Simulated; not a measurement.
All-electron atom: neutral argon in [Ar] (the NIST ground configuration). Calculated with a radial shooting solver on a logarithmic mesh with Libxc functionals: non-relativistic Kohn-Sham, SCAN, spin-polarised, spherical densities, point nucleus; meta-GGA in the generalised Kohn-Sham scheme.

Unscreened Slater integrals over Kohn-Sham orbitals (eV). They are taken over the spin-up orbitals.

F0(3p,3p): 14.930
F2(3p,3p): 7.3863
F0(3p,3s): 16.009
G1(3p,3s): 10.488
F0(3p,2p): 20.610
F2(3p,2p): 3.3448
G0(3p,2p): 1.2867
G2(3p,2p): 1.2938
F0(3p,2s): 20.365
G1(3p,2s): 0.98120
F0(3s,3s): 17.327
F0(3s,2p): 23.165
G1(3s,2p): 1.6456
F0(3s,2s): 22.940
G0(3s,2s): 1.3233
F0(2p,2p): 66.183
F2(2p,2p): 30.836
F0(2p,2s): 62.117
G1(2p,2s): 36.557
F0(2s,2s): 59.437

Cost: the run behind this needed 0.13 s (wall time) on one thread of Arm Neoverse V2. The host was shared, so the time is rough.
